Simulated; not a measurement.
Values are calculated unless marked as measured or tabulated.
All-electron atom: Am90+ in [He] 2s2 2p1.

Level of theory: scalar-relativistic Kohn-Sham, LB94 model potential, spin-polarised, spherical densities, finite nucleus; open shells are filled with parallel spins first (spin-orbit coupling, left out, can overturn this in heavy ions); Fermi nuclear charge, rms radius 5.9048 fm (a radial shooting solver on a logarithmic mesh with Libxc functionals).

Energy parts (hartree):
| part | energy |
|---|---|
| kinetic | 18875.9598 |
| electron-nucleus | -33267.0355 |
| Hartree | 376.4133 |
(The LB94 potential has no energy functional, so no total or exchange-correlation energy is given.)

Orbitals (lengths in bohr, moments of r in powers of bohr; r(max) is where P^2 peaks; r(90%) holds 90 % of the orbital's charge):
\begin{tabular}{lrrrrrr}
orbital & occ. & eigenvalue (hartree) & <r> & r(max) & <1/r> & r(90%) \\ \hline
1s up & 1 & -5079.074 & 0.01296 & 0.007648 & 130.4 & 0.0241 \\
1s down & 1 & -5079.481 & 0.01296 & 0.007648 & 130.4 & 0.0241 \\
2s up & 1 & -1276.939 & 0.05294 & 0.04505 & 31.77 & 0.0825 \\
2s down & 1 & -1274.956 & 0.05296 & 0.04505 & 31.75 & 0.0825 \\
2p up & 1 & -1125.793 & 0.04915 & 0.03841 & 26.12 & 0.0800 \\
2p down & 0 & -1123.961 & 0.04915 & 0.03839 & 26.13 & 0.0801 \\
3s up & 0 & -539.9381 & 0.1257 & 0.1200 & 13.00 & 0.183 \\
3s down & 0 & -539.2964 & 0.1258 & 0.1201 & 12.99 & 0.183 \\
3p up & 0 & -495.6450 & 0.1260 & 0.1202 & 11.38 & 0.187 \\
3p down & 0 & -495.0759 & 0.1262 & 0.1203 & 11.37 & 0.187 \\
\end{tabular}

The highest occupied level is 2p up at -30634 eV. Spin moment in Bohr magnetons: 1. The density falls to 0.001 e/bohr^3 at r = 0.23 bohr. For comparison, the ionisation energy in NIST's Atomic Spectra Database is 34300 eV (theoretical). In exact Kohn-Sham theory the highest level is minus the ionisation energy; the functional's error, spin-orbit coupling or QED terms that a run lacks, the filling of open shells and the uncertainty of a tabulated value can all part the two. Summed over all electrons, <r^2> = 0.01009 bohr^2, which gives a Langevin (diamagnetic) susceptibility term of -0.00799 x 10^-6 cm^3/mol.

Cost: the calculation behind this took 0.11 s on one thread (processor not recorded).
